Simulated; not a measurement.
SiHMe2(N(SiMe3)2) (C₈H₂₅NSi₃). Charge 0, multiplicity 3. Geometry r2SCAN-D4/def2-SVP, that of the neutral singlet; atoms count from 1.

```xyz
37

Si    1.7894    0.6263   -0.5341
H     1.9541    2.0802   -0.2224
C     3.1143   -0.3264    0.4020
H     4.1233   -0.0068    0.0928
H     3.0411   -1.4128    0.2317
H     3.0195   -0.1533    1.4862
C     2.0725    0.4726   -2.3894
H     2.2739   -0.5564   -2.7196
H     2.9461    1.0872   -2.6652
H     1.2059    0.8526   -2.9548
N     0.1709    0.1719    0.0033
Si   -0.8158    1.3926    0.8355
C    -2.0313    0.6028    2.0429
C     0.2265    2.5522    1.8948
C    -1.7598    2.4117   -0.4345
Si   -0.4987   -1.4358   -0.3202
C     0.5375   -2.3949   -1.5692
C    -2.2160   -1.3028   -1.0867
C    -0.5498   -2.4799    1.2461
H    -1.4967    0.1298    2.8830
H    -2.7076   -0.1465    1.6065
H    -2.6603    1.4043    2.4663
H     0.9585    1.9977    2.5053
H    -0.4416    3.0905    2.5887
H     0.7761    3.3042    1.3102
H    -2.4431    1.7842   -1.0292
H    -2.3579    3.2058    0.0432
H    -1.0596    2.8965   -1.1353
H     0.4985   -1.9478   -2.5742
H     0.1126   -3.4103   -1.6458
H     1.5952   -2.5091   -1.2836
H    -2.1602   -0.7666   -2.0488
H    -2.6169   -2.3101   -1.2905
H    -2.9488   -0.7778   -0.4559
H    -0.8911   -3.5040    1.0185
H    -1.2192   -2.0675    2.0152
H     0.4585   -2.5542    1.6869
```

Single mean-field runs in def2-TZVP are fitted with def2-universal-jkfit. At PBE0-D4/def2-TZVP a singlet of charge 0 lies 6.32 eV below the triplet at the same geometry.

(1) Estimate the Mulliken populations of the heavy atoms from the PBE0/def2-TZVP orbitals of the program.

(2) Where does the spin sit?

(3) And the Mayer bond orders between heavy atoms (over 0.3)?

## Answers

(1) 
```
atom  charge (e)  spin (α − β)
 Si1        0.01          0.32
  C3       -0.44          0.04
  C7       -0.37         -0.05
 N11        0.22          0.65
Si12        0.09          0.22
 C13       -0.38         -0.08
 C14       -0.39         -0.08
 C15       -0.34         -0.02
Si16        0.09          0.18
 C17       -0.43         -0.07
 C18       -0.36         -0.05
 C19       -0.35         -0.02
```
Mulliken values depend strongly on the basis.

(2) Summed by element: Si 0.72, H 0.96, C -0.33, N 0.65, of 2 unpaired in all. Largest on single atoms: N11 0.65, Si1 0.32, Si12 0.22.

(3) Si1–C3 1.00 (1.88 Å); Si1–C7 0.89 (1.88 Å); Si1–N11 0.73 (1.76 Å); N11–Si12 0.73 (1.78 Å); N11–Si16 0.75 (1.77 Å); Si12–C13 0.94 (1.89 Å); Si12–C14 0.95 (1.88 Å); Si12–C15 0.91 (1.88 Å); Si16–C17 1.00 (1.89 Å); Si16–C18 0.96 (1.89 Å); Si16–C19 0.92 (1.88 Å).
